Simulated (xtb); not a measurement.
C4H5, SMILES C=[C]C=C (connectivity only; charge and spin as stated), charge +1, multiplicity 1. All values are semi-empirical tight-binding results from xtb (GFN2-xTB unless named), good for trends rather than for accurate numbers. Geometry optimised at GFN2-xTB. The multiplicity is an assumed one; other spin states were not compared. The isomer is the one that the SMILES or the coordinates give; other isomers of the formula were not compared. One conformer was computed; it need not be the lowest.

```yaml
point_group_as_xtb_finds_it: Cs
orbital_gap: 2.48 eV
zero_point_energy: 42.3 kcal/mol
G − E(el) at 298.15 K (modified RRHO): 25.5 kcal/mol
static polarisability (D4 model): 43.3 bohr³
solvation energy, GFN2-xTB/ALPB(water): -59.7 kcal/mol
solvation energy, GFN2-xTB/ALPB(ch2cl2): -49.6 kcal/mol
```

Computed IR lines (harmonic; lines under 4 % of the strongest left out, lines within 3 cm⁻¹ merged):
ν (cm⁻¹): 742 (w), 826 (m), 913 (w), 977 (w), 1065 (w), 1152 (m), 1341 (w), 1542 (m), 2024 (vs), 2954 (m), 2990 (s), 3069 (w) (against the strongest line: vs over 80 %, s over 45 %, m over 15 %, w over 4 %, vw less)
